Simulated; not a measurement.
Species: tin(II) phthalocyanine, charge 0, multiplicity 1, gas phase. Level: PBE-D3(BJ)/def2-SVP. def2 core potentials replace the inner electrons of Sn. The geometry has C4v symmetry (within 0.05 Å) and had no frequency check at the DFT level, so a distortion to lower symmetry isn't ruled out. 1 Ha = 27.2114 eV.

```json
[
 {"state (all at the geometry of the parent)": "parent, N electrons", "total energy (Ha)": "-1878.45837"},
 {"state (all at the geometry of the parent)": "N − 1 electrons", "total energy (Ha)": "-1878.22506"},
 {"state (all at the geometry of the parent)": "N + 1 electrons", "total energy (Ha)": "-1878.53429"}
]
```

The Kohn–Sham HOMO–LUMO gap of the parent is 1.38 eV, and the atom farthest from the centroid lies 7.6 Å from it.

### Question
Work out the vertical ionisation energy, the vertical electron affinity and the fundamental gap. Read what the fundamental gap exceeds the Kohn–Sham gap by as a charging energy e²/C, and give C and the radius of a conducting sphere of that capacitance.

### Answer
IE = E(N − 1) − E(N) = 0.23331 Ha = 6.35 eV. EA = E(N) − E(N + 1) = 0.07592 Ha = 2.07 eV. Both are measured against an electron at rest far away. Fundamental gap IE − EA = 4.28 eV. The basis has no diffuse functions, which puts the anion too high, so the affinity is too small and the gap too large. Charging energy U = 4.28 − 1.38 = 2.90 eV. C = e²/U = 0.1602 aF·eV / 2.90 eV = 0.055 aF. A sphere has C = 4πε₀R, so R = 14.40 eV·Å / U = 5.0 Å, against 7.6 Å to the farthest nucleus. The reading is a model: it holds as far as a semilocal functional adds the electron as a classical charge, and a dielectric around the species lowers U.
